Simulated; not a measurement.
Spin polarisation of the 4f9 shell in neutral terbium. Start: [Xe] 4f(up 4.5, down 4.5) 6s2; electrons of 4f are moved from spin down to spin up, other shells keep equal spins. All-electron calculation, non-relativistic Kohn-Sham, PBE, spin-polarised, spherical densities, point nucleus. Program: a radial shooting solver on a logarithmic mesh with Libxc functionals. Estimate the energy gained and the exchange splitting at a moment of 5 Bohr magnetons.

Answer. At moment 5 the spin-polarisation energy is -4.723 eV and the 4f exchange splitting 3.772 eV, that is 0.754 eV per Bohr magneton; E = -I m^2/4 would give I = 0.756 eV.

Of two timed runs behind this, the shorter needed 0.3 s of wall time and the longer 0.31 s, on one thread (processor not recorded).
